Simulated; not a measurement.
A nudged elastic band was laid between two geometries of CH4B2S (8 atoms, charge 0, multiplicity 1).

Level of theory: RKS revPBE-D4/STO-3G.

* movable images: 7
* climbing image: yes
* spring: 5.0 eV/Å²
* optimiser: quadratic models (default)
* start path: IDPP
* force threshold: 0.05 eV/Å
* iteration limit: 60
* end points: relaxed

Image 0:

```xyz
8
Properties=species:S:1:pos:R:3
B -0.492 1.221 -0.422
B -0.355 -0.411 -0.177
C 0.947 -0.991 0.397
S 0.034 -1.039 1.783
H -0.588 1.667 -1.517
H -0.484 2.010 0.465
H -1.068 -1.165 -0.754
H 2.005 -1.292 0.224
```

Image 8:

```xyz
8
Properties=species:S:1:pos:R:3
B -0.501 1.256 -0.287
B -0.386 -0.284 0.310
C 0.956 -1.029 0.252
S 0.218 -1.772 -1.035
H -0.359 1.515 -1.437
H -0.717 2.174 0.433
H -1.187 -0.685 1.090
H 1.976 -1.175 0.675
```

Task: What changes between the two ends?

Result: No bond is made or broken. The dihedral H7–B2–C3–H8 goes from 83 to -83°. The two ends are copies of one structure, up to a mirror image or an exchange of like atoms.

Task: What energy profile does the band end with?

Result: The run converged. The highest image is number 4 of 0 to 8, 0.64 eV above the ends, which have the same energy within 2 meV. A vibrational analysis at the climbing image gives one clearly imaginary mode, 104i cm⁻¹: a first-order saddle point. Limits of this set-up: minimal basis.

```
image  path coordinate (Å)  energy (eV)  dihedral H7–B2–C3–H8 (°)
    0                 0.00         0.00                        83
    1                 0.66         0.17                       112
    2                 1.31         0.49                       140
    3                 1.97         0.60                       159
    4                 2.62         0.64                      -180
    5                 3.28         0.60                      -159
    6                 3.93         0.49                      -140
    7                 4.59         0.17                      -112
    8                 5.25         0.00                       -83
```

Task: What is the geometry of the highest image?

Result: 
```xyz
8
Properties=species:S:1:pos:R:3:forces:R:3
B -0.365 1.329 -0.544 -0.01 0.00 0.00
B -0.496 -0.198 -0.003 0.01 0.00 0.00
C 0.722 -1.060 0.500 0.00 0.02 -0.01
S 0.591 -2.613 1.048 0.00 -0.01 0.00
H -0.170 1.583 -1.688 0.00 0.00 0.00
H -0.456 2.269 0.177 0.00 0.00 0.00
H -1.562 -0.724 0.027 0.00 0.00 0.00
H 1.736 -0.586 0.483 0.00 0.00 0.00
```

Task: What are the harmonic wavenumbers there?

Result: 104i, 195, 348, 363, 491, 762, 791, 954, 1028, 1046, 1133, 1214, 1330, 1425, 2856, 2900, 2971, 3198 cm⁻¹.

The band took 11 iterations and roughly 110 core-seconds.

Time of the run: 110 s on 1 thread of Intel(R) Xeon(R) Platinum 8259CL CPU @ 2.50GHz (Skylake/Cascade Lake), with other jobs on the host, peak memory 0.1 GiB.
